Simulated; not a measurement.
Reactions of `BBC`.

Isolated molecules relaxed with PBE0-D4/def2-TZVP; ΔE leaves out vibrations. CCSD(T)/CBS adds triple-zeta CCSD(T) − MP2 to the extrapolated MP2 energy (def2 sets, frozen cores). This one scheme is used for every species. Functionals use def2-TZVPP. For Ga, Ge outer-core shells are correlated without core-valence functions, which leaves a few kJ/mol of doubt a bond. Scalar relativity is left out up to krypton. One conformer a species, not always the lowest.

```json
{"reaction": "`BBC` + `OBF` → `BOBF` + `BC`", "B2PLYP (kJ/mol)": "-124"}
{"reaction": "`BBC` + `C[CH2][GaH][CH3]` → `B[CH2][GaH][CH3]` + `CBC`", "B2PLYP (kJ/mol)": "-115"}
{"reaction": "`BBC` + `O[SiH](F)[O][GeH3]` → `CBBO` + `F[SiH2][O][GeH3]`", "B2PLYP (kJ/mol)": "0"}
{"reaction": "`BBC` + `B[O][GaH2]` → `C[BH][GaH2]` + `BOB`", "B2PLYP (kJ/mol)": "-34"}
{"reaction": "`BBC` + `NCBO` → `CBCBO` + `BN`", "B2PLYP (kJ/mol)": "-250"}
{"reaction": "`BBC` + `O[Si](Cl)(Cl)Cl` → `BBO` + `C[Si](Cl)(Cl)Cl`", "B2PLYP (kJ/mol)": "-33"}
{"reaction": "`BBC` + `BCBCl` → `BB(C)BCl` + `BC`", "B2PLYP (kJ/mol)": "24"}
{"reaction": "`BBC` + H₂ → `BB` + CH₄", "B2PLYP (kJ/mol)": "-28"}
{"reaction": "`BBC` + `C[SiH3]` → `BBC[SiH3]` + CH₄", "B2PLYP (kJ/mol)": "-17"}
{"reaction": "`BBC` + `C[SiH](F)PN` → `BP[SiH](C)F` + `CBN`", "B2PLYP (kJ/mol)": "-232"}
```

(1) Give the CCSD(T)/CBS values in the same order. (Best estimate.)

Largest T1 diagnostic: 0.016, for `B[O][GaH2]`.

Results:

(1) Computed: -122, -114, 3, -42, -249, -33, 24, -23, -20, -233 kJ/mol.

Wall-clock times of runs on species here (2 to 13 atoms): PBE0-D4/def2-TZVPP single point (29 runs), 0.05 to 6 s each; PBE0-D4/def2-TZVP vibrational analysis (25 runs), 0.15 s to 3.5 min each. They ran on 2 to 4 threads of various AMD EPYC, Arm Neoverse and Intel Xeon processors (where recorded). Some hosts were shared, and the program was a development build.
